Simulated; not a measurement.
Consider the formal hydrolysis of a Ge–C bond: `C[CH](C)[GeH]` + H₂O → `[OH][GeH]` + `CCC`.

Computed with an electronic-structure code on PBE0-D4/def2-TZVP structures; ΔE is electronic, products minus reactants. CCSD(T)/CBS is the MP2 limit (def2-TZVPP, def2-QZVPP) plus CCSD(T) − MP2 in def2-TZVPP, frozen cores. This one scheme is used for every species. DFT in def2-TZVPP. HSE06 is defined as in plane-wave codes. For Ge outer-core shells are correlated without core-valence functions, which leaves a few kJ/mol of doubt a bond. Scalar relativity is left out up to krypton.

`C[CH](C)[GeH]`:

Cartesian coordinates in Å:
```
C -0.971 0.874 0.291
C 0.131 -0.134 0.570
C 0.223 -1.190 -0.530
Ge 1.970 0.655 0.680
H -1.041 1.641 1.068
H -0.799 1.384 -0.662
H -1.951 0.384 0.234
H -0.066 -0.637 1.523
H -0.707 -1.766 -0.596
H 0.389 -0.726 -1.507
H 1.029 -1.914 -0.360
H 1.791 1.431 -0.711
```

H₂O:

Cartesian coordinates in Å:
```
O 0.325 0.148 0.155
H -0.542 0.086 0.563
H 0.217 -0.234 -0.718
```

`[OH][GeH]`:

Cartesian coordinates in Å:
```
O 0.367 0.197 -0.732
Ge -0.399 -0.573 0.691
H 0.593 -0.452 -1.404
H -0.561 0.828 1.445
```

`CCC`:

Z-matrix (Å, degrees):
```
C
C 1 1.519
H 1 1.094 2 111.1
H 1 1.094 2 111.1 3 119.5
H 1 1.093 2 111.7 3 -120.3
C 2 1.519 1 112.7 3 -59.7
H 2 1.095 1 109.5 3 178.2
H 2 1.095 1 109.5 3 62.4
H 6 1.094 2 111.0 1 59.7
H 6 1.093 2 111.7 1 -180.0
H 6 1.094 2 111.1 1 -59.7
```

(1) Is it downhill or uphill in electronic energy at CCSD(T)/CBS, and by how much? (Estimate.)

(2) What do these levels give: revPBE-D4, r2SCAN-D4, PBE0-D4, HSE06-D4, CAM-B3LYP-D4, PBE-QIDH, r2SCAN, CAM-B3LYP, LC-ωPBE, CCSD(T)/def2-TZVPP, SCS-MP2/def2-QZVPP, MP2/CBS(def2)? (Estimate.)

Largest T1 diagnostic among the species: 0.016.

## Answers

(1) The calculation gave: Downhill: ΔE = -100.2 kJ/mol.

(2) Computed: revPBE-D4 -105.1, r2SCAN-D4 -116.1, PBE0-D4 -105.0, HSE06-D4 -105.0, CAM-B3LYP-D4 -118.7, PBE-QIDH -106.5, r2SCAN -117.9, CAM-B3LYP -125.3, LC-ωPBE -114.6, CCSD(T)/def2-TZVPP -105.0, SCS-MP2/def2-QZVPP -108.1, MP2/CBS(def2) -98.5 kJ/mol.

From r2SCAN to r2SCAN0 (25 % exact exchange), in def2-TZVPP and without D4, ΔE moves by +5.8 kJ/mol. Leaving LDA and LC-ωPBE aside and taking each functional with its dispersion term where it has one, the values, not all of them listed here, spread over 17.0 kJ/mol, from B97M-V to HSE06-D4. LDA lies +9.1 kJ/mol from PBE without D4.

Wall times of runs on species here (3 to 12 atoms): revPBE-D4/def2-TZVPP single point (4 runs), 0.2 to 2.1 s each; LC-wPBE/def2-TZVPP single point (2 runs), 0.96 to 2.4 s each; CAM-B3LYP-D4/def2-TZVPP single point (4 runs), 0.25 to 3.1 s each; r2SCAN-D4/def2-TZVPP single point (4 runs), 0.45 to 4.8 s each; MP2/def2-QZVPP single point (2 runs), 22 to 27 s each; PBE0-D4/def2-TZVP vibrational analysis (4 runs), 0.8 s to 2.4 min each. They ran on 2 to 4 threads of AMD EPYC 7R13 or Arm Neoverse V2 (where recorded). Some hosts were shared, so the times are rough. The program was a development build.
